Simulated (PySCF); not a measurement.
Job file and geometry (Å, from GFN2-xTB) of an NMR shielding run on SMILES [Cl][GeH2][O][GeH3], ClGe₂H₅O, GIAO PBE0/pcSseg-1 NMR shielding, non-relativistic, gas phase (PySCF 2.14.0, density-fitted response routines); density fitting, a coarse starting grid and PySCF grid level 2 are the driver's defaults:

```
$ OMP_NUM_THREADS=1 python probes_run.py task.json out

{"job": {"kind": "nmr", "xc": "PBE0", "basis": "pcSseg-1"}, "charge": 0, "multiplicity": 1}
Cl     1.458199     1.865159    -1.386742
Ge     1.643938     0.343155     0.019441
O      0.093130    -0.376206     0.302722
Ge    -1.631021    -0.459088     0.078848
H      2.084208     0.890025     1.354629
H      2.506573    -0.778638    -0.501713
H     -2.047950    -1.482931     1.088113
H     -2.207205     0.899480     0.354128
H     -1.886311    -0.894962    -1.334605
```

Task: Write the output of this run.

Result: 
```
coarse grid: 38688 points
cycle   1  E = -4691.0662439710  dE = -9.253e-01  |g| = 1.469e+00  |ddm| = 3.019e+00
cycle   2  E = -4690.6327756297  dE =  4.335e-01  |g| = 2.065e+00  |ddm| = 2.040e+00
cycle   3  E = -4691.2369128855  dE = -6.041e-01  |g| = 4.502e-01  |ddm| = 1.637e+00
cycle   4  E = -4691.2724107070  dE = -3.550e-02  |g| = 9.042e-02  |ddm| = 3.353e-01
cycle   5  E = -4691.2732553449  dE = -8.446e-04  |g| = 1.246e-02  |ddm| = 6.178e-02
cycle   6  E = -4691.2732777958  dE = -2.245e-05  |g| = 6.650e-03  |ddm| = 1.447e-02
cycle   7  E = -4691.2732830061  dE = -5.210e-06  |g| = 7.931e-04  |ddm| = 4.099e-03
final grid: 75896 points
cycle   8  E = -4691.2733083525  dE = -5.888e-08  |g| = 6.952e-04  |ddm| = 1.232e-03
cycle   9  E = -4691.2733083222  dE =  3.026e-08  |g| = 8.009e-04  |ddm| = 1.039e-03
cycle  10  E = -4691.2733084278  dE = -1.056e-07  |g| = 2.192e-04  |ddm| = 6.493e-04
cycle  11  E = -4691.2733084365  dE = -8.677e-09  |g| = 1.127e-05  |ddm| = 1.438e-04
cycle  12  E = -4691.2733084365  dE = -2.274e-11  |g| = 3.697e-06  |ddm| = 1.082e-05
converged SCF energy = -4691.2733084365

GIAO shielding tensors (ppm)
atom      isotropic    diamagn.    paramagn.     s11        s22        s33       span
  0 Cl     945.159    1149.113    -203.954    796.210    995.353   1043.913    247.702
  1 Ge    1307.467    2755.297   -1447.830   1235.042   1286.359   1400.999    165.957
  2 O      327.212     409.745     -82.533    228.976    317.728    434.932    205.955
  3 Ge    1407.850    2755.917   -1348.067   1293.822   1303.794   1625.934    332.112
  4 H       25.833      27.788      -1.956     18.671     20.893     37.934     19.262
  5 H       25.842      27.755      -1.913     18.661     20.883     37.982     19.320
  6 H       26.630      28.576      -1.946     19.463     22.407     38.020     18.557
  7 H       26.496      28.860      -2.364     19.316     23.158     37.015     17.699
  8 H       26.518      28.795      -2.278     19.391     22.889     37.273     17.881
```

Relativistic effects, spin–orbit coupling among them, are left out; they matter for Ge and for the light atoms bonded to it.

Size and cost of the density-fitted run: 148 basis functions, 14 s wall time on 1 thread of an Arm Neoverse V2, shared host; peak memory 0.71 GiB.
